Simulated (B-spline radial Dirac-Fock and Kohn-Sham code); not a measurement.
# Run log: Np⁺

ΔSCF core binding energies without Breit or QED terms, calculated with a radial B-spline solver. Keys: rel is the Hamiltonian (dirac, or spin-free x2c and nr, where L3 and M5 stand for the whole 2p and 3d shells), method is hf or an exchange,correlation pair (spin-unpolarised, also for the hole states), nuc the nuclear model, radius_factor scales its radius, rmax is the box in bohr, h the logarithmic mesh step, order the B-spline order, points the quadrature points per cell, c_factor scales the speed of light, and damp, ndamp, maxit and tol steer the iteration. The run stops when the commutator error falls below 10·tol·max(1, Z/10), or the numerical noise floor, and the energy has settled to about 1e-8 Ha; the virial ratio is −V/T.

Input (task.json):

```json
{"items": [{"Z": 93, "q": 1, "cfg": [[1, 0, 2], [2, 0, 2], [2, 1, 6], [3, 0, 2], [3, 1, 6], [3, 2, 10], [4, 0, 2], [4, 1, 6], [4, 2, 10], [4, 3, 14], [5, 0, 2], [5, 1, 6], [5, 2, 10], [5, 3, 4], [6, 0, 2], [6, 1, 6], [6, 2, 1], [7, 0, 1]], "A": 237, "rrms": 5.7436, "do": "settings", "holes": ["K", "L3", "M5"],
  "settings": [{"rel": "dirac", "method": "hf", "nuc": "fermi", "radius_factor": 1.0, "rmax": 45.0, "h": 0.3, "order": 8, "points": 10, "c_factor": 1.0, "maxit": 60, "damp": 0.2, "ndamp": 3, "tol": 1e-08}]}]}
```

Command: `python xray2_run.py task.json out`

Ground-state iterations:

```
iter   energy (Ha)        error
   1   -28837.11734729  3.83e+00
   2   -28843.50049330  4.22e-01
   3   -28845.85801044  1.99e-01
   4   -28846.33916919  1.09e-01
   5   -28846.30247781  1.15e-01
   6   -28846.62036464  4.75e-03
   7   -28846.62066810  8.59e-04
   8   -28846.62069861  4.25e-04
   9   -28846.62070212  1.01e-04
  10   -28846.62070234  2.73e-06
  11   -28846.62070234  1.06e-06
  12   -28846.62070234  8.58e-08
```

The ground state converged in 12 iterations, with total energy -28846.62070 Ha, virial ratio 1.81350 and highest orbital energy -10.79 eV. ΔSCF binding energies: K (1s) 119441.0 eV, L3 (2p3/2) 17682.4 eV, M5 (3d5/2) 3685.3 eV.
